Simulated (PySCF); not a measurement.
**`InChI=1S/C7H11N/c1-6-4-7(2,3)8-5-6/h5H,1,4H2,2-3H3`**

Cartesian coordinates in Å; atom numbers follow the order of the lines, from 1:
```xyz
19

C     2.8972   -0.2289   -0.2458
C     1.5708   -0.2644   -0.2735
C     0.7407   -1.1016   -1.1355
N    -0.5085   -0.9634   -0.9865
C    -0.7887    0.0270    0.0402
C    -1.5977   -0.6519    1.1471
C    -1.6077    1.1525   -0.5944
C     0.5929    0.5271    0.5496
H     3.4358    0.4206    0.4237
H     3.4890   -0.8507   -0.8961
H     1.1415   -1.7968   -1.8563
H    -1.8650    0.0711    1.9141
H    -2.5047   -1.0789    0.7281
H    -1.0173   -1.4539    1.5988
H    -1.8572    1.9027    0.1523
H    -1.0423    1.6224   -1.3968
H    -2.5254    0.7475   -1.0122
H     0.7157    1.5982    0.3862
H     0.7212    0.3306    1.6144
```

Computed with PySCF 2.14.0, GIAO B3LYP/pcSseg-1 magnetisability, rotational g tensor and spin-rotation constants, non-relativistic, gas phase. Geometry: GFN2-xTB.

(1) How diamagnetic is it, and how anisotropic?

(2) Split it along the inertial axes a, b, c into diamagnetic and paramagnetic parts about the centre of mass, with the quadrupole moment.

(3) And the rotational g tensor?

Results:

(1) Isotropic -1180 × 10⁻³⁰ J/T², or -71.1 × 10⁻⁶ cm³/mol; principal values -1419, -1087, -1034 × 10⁻³⁰ J/T², anisotropy 361 × 10⁻³⁰ J/T² (root of half the summed squared differences of the principal values). The susceptibility is in cgs units.

(2) 
| axis | χ (10⁻⁶ cm³/mol) | diamagnetic (10⁻⁶ cm³/mol) | paramagnetic (10⁻⁶ cm³/mol) | summed x² of all electrons (Å²) | quadrupole Θ (D Å) |
| --- | --- | --- | --- | --- | --- |
| a | -64.8 | -433.0 | 368.2 | 169.0 | +3.56 |
| b | -63.0 | -915.4 | 852.4 | 55.3 | -1.59 |
| c | -85.5 | -951.8 | 866.3 | 46.7 | -1.98 |

Anisotropies 2χaa − χbb − χcc = +18.9 and 2χbb − χaa − χcc = +24.3 × 10⁻⁶ cm³/mol. Θ is traceless in Buckingham's convention.

(3) 
| axis | rotational constant (GHz) | g | nuclear part | electronic part |
| --- | --- | --- | --- | --- |
| a | 3.9371 | -0.0475 | 0.6335 | -0.6810 |
| b | 1.5644 | -0.0180 | 0.6086 | -0.6265 |
| c | 1.4808 | -0.0012 | 0.6015 | -0.6027 |

Asymmetric top; isotopes 12C, 1H, 14N; no vibrational averaging.

Cost: the PySCF run behind this (19 atoms in its input) took 30 s of wall time on one thread of AMD EPYC 7B13, with a peak memory of 0.96 GiB. The host was shared with other jobs, which can slow a run.
